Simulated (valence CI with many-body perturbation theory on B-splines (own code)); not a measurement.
Results of a calculation; reference values are marked as such.
Rg³⁷⁺: what each term of the Hamiltonian does

Level of theory: configuration interaction combined with many-body perturbation theory (CI+MBPT): six valence electrons over a frozen Dirac-Fock core [Xe] 4f14, radial functions for each j: 7 s, 7 p, 8 d, 6 f, 4 g, 1 h, with the one-electron correlation potential Σ1, the two-electron term Σ2, the three-electron term Σ3, Breit, model QED; selected CI, second order for the rest, scaled by the run's own slope (own B-spline code, finite nucleus).

The last digits are not significant, and no measured levels were compared; by estimate large intervals hold to a few tenths of a per cent, small ones and those within an open d or f shell to about a per cent. Not all symmetries were solved, so the list stops early. Among the levels kept, up to 450 cm⁻¹ of a level comes from second order outside the variational space, and about a tenth of that is noise between levels of different J, which matters for small intervals. Only levels of the ground parity were solved; by the run's estimate the other parity begins above the list, which can be wrong where configurations are misplaced. The start configuration was taken from a lighter ion of the sequence.

Each rung adds one term. CI alone is the Dirac-Coulomb CI over the frozen core; QED comes last and gives the full result, which names the levels. Energies are above (5d3/2^4 5d5/2^2) J=4 on the same rung, in cm⁻¹.

Levels are named by their leading jj configuration (3d3/2^4 stands for four electrons in 3d with j = 3/2), which in mixed levels can hold well under half, so a name can repeat and another be missing.

```tsv
Level	CI alone	Σ1	Σ2	Σ3	Breit	QED	Full
(5d3/2^4 5d5/2^2) J=2	18674	+6	+508	-759	+226	+1	18656
(5d3/2^4 5d5/2^2) J=0	66197	+43	+2164	-1867	+530	+9	67075
(5d3/2^3 5d5/2^3) J=3	273363	+2248	+3003	+20	-3665	+621	275589
(5d3/2^3 5d5/2^3) J=4	277087	+2231	+2237	-28	-3767	+613	278373
(5d3/2^3 5d5/2^3) J=1	284902	+2245	+3912	-559	-3428	+621	287693
(5d3/2^3 5d5/2^3) J=5	301432	+2251	+720	-604	-4057	+615	300357
```

The middle columns are the shifts that each term adds.

Question: How does the ionisation energy move along the ladder, and which term matters most?

Answer: CI alone 1302.9, + Σ1 1305.2, + Σ2 1308.2, + Σ3 1308.2, + Breit 1307.6, + QED 1307.6 eV. The largest step is Σ2, 3.0 eV.

The run behind this took 43 min on one thread of Intel Xeon at 2.3 GHz. The host was shared, so the time is rough.
